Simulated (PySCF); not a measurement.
Delta-SCF ions had no search for a lower state. Excitations are Tamm–Dancoff values on a coarser integration grid. The basis has no diffuse functions, so Rydberg states are missing or too high.

**C9H7BF2N2 with the pieces (SMILES) F[B-]1(F)n2cccc2C=C2C=CC=[N+]21 (charge 0, multiplicity 1)**

Computed with CAM-B3LYP-D3(BJ)/def2-SVP // PBE0-D3(BJ)/def2-SVP (PySCF).

The HOMO is -7.42 eV and the dipole moment comes out as 4.24 D. The LUMO comes out as -2.10 eV and the HOMO–LUMO gap is 5.32 eV. The S1 excitation (TDA) is 3.51 eV and the S1 oscillator strength is 0.735. The brightest of the four lowest singlets (TDA) is 3.51 eV, the T1 excitation (TDA) is 1.65 eV and the S1–T1 gap (TDA) is 1.86 eV. The vertical ionisation energy (Delta-SCF) comes out as 7.94 eV. The vertical electron affinity (Delta-SCF) is 1.57 eV and the total energy is -680.6005 Ha. The cost is roughly 15 core-minutes.

Bond lengths (Å): F1–B2 1.376, B2–F3 1.376, B2–N4 1.568, B2–N14 1.568, N4–C5 1.333, N4–C8 1.385, C5–C6 1.412, C5–H15 1.090, C6–C7 1.387, C6–H16 1.088, C7–C8 1.419, C7–H17 1.089, C8–C9 1.391, C9–C10 1.391, C9–H18 1.092, C10–C11 1.419, C10–N14 1.385, C11–C12 1.387, C11–H19 1.089, C12–C13 1.412, C12–H20 1.088, C13–N14 1.333, C13–H21 1.090. Angles (°): F1–B2–F3 111.7, F1–B2–N4 109.9, F1–B2–N14 109.9, F3–B2–N4 109.9, F3–B2–N14 109.9, N4–B2–N14 105.5, B2–N4–C5 126.1, B2–N4–C8 125.9, C5–N4–C8 108.1, N4–C5–C6 110.3, N4–C5–H15 120.7, C6–C5–H15 129.0, C5–C6–C7 106.6, C5–C6–H16 125.8, C7–C6–H16 127.7, C6–C7–C8 106.8, C6–C7–H17 127.8, C8–C7–H17 125.3, N4–C8–C7 108.2, N4–C8–C9 120.6, C7–C8–C9 131.2, C8–C9–C10 121.6, C8–C9–H18 119.2, C10–C9–H18 119.2, C9–C10–C11 131.2, C9–C10–N14 120.6, C11–C10–N14 108.2, C10–C11–C12 106.8, C10–C11–H19 125.3, C12–C11–H19 127.8, C11–C12–C13 106.6, C11–C12–H20 127.7, C13–C12–H20 125.8, C12–C13–N14 110.3, C12–C13–H21 129.0, N14–C13–H21 120.7, B2–N14–C10 125.9, B2–N14–C13 126.1, C10–N14–C13 108.1.
Charge 0, spin multiplicity 1.
